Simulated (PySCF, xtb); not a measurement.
(3E)-2-fluoropenta-1,3-diene (C5H7F), SMILES C=C(F)/C=C/C. Other conformers were not sampled.

Harmonic wavenumbers (cm⁻¹) from GFN2-xTB (xtb 6.7.1) at its own minimum, in rising order: 104, 170, 172, 182, 359, 404, 544, 576, 695, 762, 855, 870, 927, 992, 993, 1030, 1130, 1241, 1270, 1294, 1379, 1399, 1470, 1478, 1675, 1686, 2997, 3013, 3041, 3068, 3083, 3136, 3175.

**Question.** What does PBE0-D3(BJ)/def2-SVP run with PySCF give at its own minimum? (The exact figures need the calculation; the answer reports its results.)

**Answer.** 130, 181, 194, 218, 377, 428, 595, 613, 732, 835, 864, 883, 958, 985, 998, 1053, 1136, 1272, 1312, 1378, 1390, 1397, 1446, 1457, 1717, 1775, 3043, 3118, 3157, 3190, 3196, 3201, 3314. Paired by order, the mean absolute difference is 45 cm⁻¹ and the zero-point energies are 64.6 and 66.5 kcal/mol.
